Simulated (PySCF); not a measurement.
Ga(Me)2(NHiPr), SMILES CC(C)[NH][Ga]([CH3])[CH3], singlet, GFN2-xTB optimised geometry.

```
21

Ga     0.81     0.24     0.00
C     -0.26     1.98     0.00
H     -0.80     2.12    -0.94
H      0.43     2.81     0.12
H     -0.99     2.01     0.81
C      2.85     0.24     0.00
H      3.26    -0.77     0.07
H      3.23     0.83     0.84
H      3.23     0.70    -0.91
N      0.12    -1.47     0.08
C     -1.22    -2.04    -0.05
C     -2.25    -0.94     0.17
C     -1.42    -2.69    -1.42
H      0.81    -2.21     0.01
H     -1.35    -2.81     0.73
H     -3.26    -1.34     0.15
H     -2.07    -0.47     1.14
H     -2.14    -0.19    -0.61
H     -2.42    -3.10    -1.50
H     -1.27    -1.94    -2.20
H     -0.70    -3.49    -1.57
```

Density from PySCF 2.14.0 with B3LYP/def2-SVP at that geometry.

Minimum of the electron density along straight lines between bonded atoms, close to the bond critical point (lines longer than 1.1 times the sum of covalent radii, or with two minima, are not listed):

```json
[
 {"bond": "Ga1–C2", "length / Å": "2.040", "ρ at the minimum / e bohr⁻³": "0.102", "∇²ρ there / e bohr⁻⁵": "0.12", "position (fraction from the first atom)": "0.47"},
 {"bond": "C2–H3", "length / Å": "1.093", "ρ at the minimum / e bohr⁻³": "0.268", "∇²ρ there / e bohr⁻⁵": "-0.94", "position (fraction from the first atom)": "0.62"},
 {"bond": "C2–H4", "length / Å": "1.093", "ρ at the minimum / e bohr⁻³": "0.270", "∇²ρ there / e bohr⁻⁵": "-0.95", "position (fraction from the first atom)": "0.62"},
 {"bond": "Ga1–C6", "length / Å": "2.039", "ρ at the minimum / e bohr⁻³": "0.102", "∇²ρ there / e bohr⁻⁵": "0.13", "position (fraction from the first atom)": "0.47"},
 {"bond": "C6–H7", "length / Å": "1.092", "ρ at the minimum / e bohr⁻³": "0.269", "∇²ρ there / e bohr⁻⁵": "-0.95", "position (fraction from the first atom)": "0.62"},
 {"bond": "C6–H8", "length / Å": "1.093", "ρ at the minimum / e bohr⁻³": "0.268", "∇²ρ there / e bohr⁻⁵": "-0.94", "position (fraction from the first atom)": "0.62"},
 {"bond": "C6–H9", "length / Å": "1.093", "ρ at the minimum / e bohr⁻³": "0.268", "∇²ρ there / e bohr⁻⁵": "-0.94", "position (fraction from the first atom)": "0.62"},
 {"bond": "Ga1–N10", "length / Å": "1.842", "ρ at the minimum / e bohr⁻³": "0.124", "∇²ρ there / e bohr⁻⁵": "0.57", "position (fraction from the first atom)": "0.47"},
 {"bond": "N10–C11", "length / Å": "1.455", "ρ at the minimum / e bohr⁻³": "0.268", "∇²ρ there / e bohr⁻⁵": "-0.75", "position (fraction from the first atom)": "0.61"},
 {"bond": "C11–C12", "length / Å": "1.523", "ρ at the minimum / e bohr⁻³": "0.251", "∇²ρ there / e bohr⁻⁵": "-0.59", "position (fraction from the first atom)": "0.50"},
 {"bond": "C11–C13", "length / Å": "1.533", "ρ at the minimum / e bohr⁻³": "0.246", "∇²ρ there / e bohr⁻⁵": "-0.57", "position (fraction from the first atom)": "0.50"},
 {"bond": "N10–H14", "length / Å": "1.018", "ρ at the minimum / e bohr⁻³": "0.330", "∇²ρ there / e bohr⁻⁵": "-1.48", "position (fraction from the first atom)": "0.76"},
 {"bond": "C11–H15", "length / Å": "1.103", "ρ at the minimum / e bohr⁻³": "0.275", "∇²ρ there / e bohr⁻⁵": "-0.99", "position (fraction from the first atom)": "0.62"},
 {"bond": "C12–H16", "length / Å": "1.087", "ρ at the minimum / e bohr⁻³": "0.277", "∇²ρ there / e bohr⁻⁵": "-1.01", "position (fraction from the first atom)": "0.62"},
 {"bond": "C12–H17", "length / Å": "1.090", "ρ at the minimum / e bohr⁻³": "0.276", "∇²ρ there / e bohr⁻⁵": "-1.01", "position (fraction from the first atom)": "0.62"},
 {"bond": "C12–H18", "length / Å": "1.091", "ρ at the minimum / e bohr⁻³": "0.275", "∇²ρ there / e bohr⁻⁵": "-1.00", "position (fraction from the first atom)": "0.62"},
 {"bond": "C13–H19", "length / Å": "1.088", "ρ at the minimum / e bohr⁻³": "0.277", "∇²ρ there / e bohr⁻⁵": "-1.01", "position (fraction from the first atom)": "0.62"},
 {"bond": "C13–H20", "length / Å": "1.090", "ρ at the minimum / e bohr⁻³": "0.276", "∇²ρ there / e bohr⁻⁵": "-1.01", "position (fraction from the first atom)": "0.62"},
 {"bond": "C13–H21", "length / Å": "1.088", "ρ at the minimum / e bohr⁻³": "0.276", "∇²ρ there / e bohr⁻⁵": "-1.00", "position (fraction from the first atom)": "0.62"}
]
```
